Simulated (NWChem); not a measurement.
|  | SMILES | formula | geometry optimised at |
|---|---|---|---|
| A | CC(C)(C)[AsH2] | C4H11As | PBE0/def2-SVP |
| B | C=CCCCl | C4H7Cl | PBE0/def2-SVP |
| C | I[SiH] | SiHI, singlet | PBE0-D3(BJ)/def2-TZVP |
| D | [Br][Sn][Br] | SnBr2, singlet | PBE0/def2-SVP |

Rank by dipole moment, lowest first, as NWChem gives it at PBE/def2-SVP; def2 core potentials past Kr. Flexible species stand in one conformer each, which need not be the lowest.

C (0.63 D), A (1.08 D), B (1.65 D), D (2.76 D)
